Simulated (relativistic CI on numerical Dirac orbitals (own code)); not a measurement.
**What each ingredient does to the levels of Sg23+**

Base calculation: Dirac-Coulomb-Breit CI, orbitals from a KLI potential per configuration, QED by a radiative potential, unscaled Slater integrals.

CI space (outside the closed core [Xe] 4f14 5d10): 5f3.6s2, 5f5, 5f4.6s, 5f3.6s.6p, 5f2.6s2.6p, 5f2.6s.6p2, 5f2.6s2.5g, 5f2.6s2.6d, 5f.6s2.6p.6d, 5f2.6s2.7s, 5f.6s2.6p2, 5f.6s.6p3, 6s2.6p3, 6s2.5g.6p2, 6s2.6p2.6d, 6s2.6p2.7s. Double excitations out of closed p, d and f shells are left out; levels of such configurations are missing from the list, as are those of other unlisted configurations, and high levels can miss mixing partners.

The lowest level and the first level of each name with at least 55 % of one term (blank where a level has no safe partner in the second run):

```
           Level  Base (cm⁻¹)  Shift (cm⁻¹)
 5f3.6s2 4I°_9/2          0.0           0.0
5f3.6s2 4I°_11/2      35313.0        -138.5
5f3.6s2 4I°_13/2      55552.5        -164.8
 5f3.6s2 4F°_5/2      58380.0        -132.5
   5f4.6s 6I_7/2      69405.4       +4682.6
 5f3.6s2 4G°_7/2      69946.8        -133.0
  5f4.6s 6I_11/2     102655.0       +4544.7
 5f3.6s2 2D°_5/2     110603.5        -277.7
   5f4.6s 6F_1/2     113210.2       +4562.6
 5f3.6s2 2H°_9/2     115058.8        -251.4
  5f4.6s 6I_13/2     116308.5       +4517.8
 5f3.6s2 4D°_7/2     116441.0        -195.8
5f3.6s2 2I°_13/2     121407.6        -273.5
5f3.6s2 2L°_17/2     125828.7        -269.8
```

At this charge transitions that keep the count of f electrons are usually good to a few per cent. Terms inside the open d or f shell come out 10 to 20 % too wide with unscaled integrals. Levels that differ in their count of f electrons can be misplaced by several ten thousand cm⁻¹, since the correlation energy of f electrons is missing or only estimated; rates across such gaps can be off by orders of magnitude.

Q: One thing was changed in a second run, which moved the levels as shown. Which?
A. Breit term removed
B. configuration mixing switched off
C. one mean potential for all configurations
D. QED terms removed
E. P86 correlation estimate

A: D. QED terms removed. QED shifts follow the density of s (and p1/2) electrons at the nucleus, so configurations move by their count of such electrons; where none moves, the smaller shifts of p3/2 electrons and of j = l + 1/2 against j = l − 1/2 set the pattern.

LS names give the leading component of a level, which can be under half, so a name can repeat, a term be missing and a line seem to break the LS rules.

Of two timed runs behind this, the shorter took 1.5 s of wall time and the longer 1.7 s, on one thread of Intel Xeon 6975P-C (Granite Rapids). The hosts were shared with other jobs.
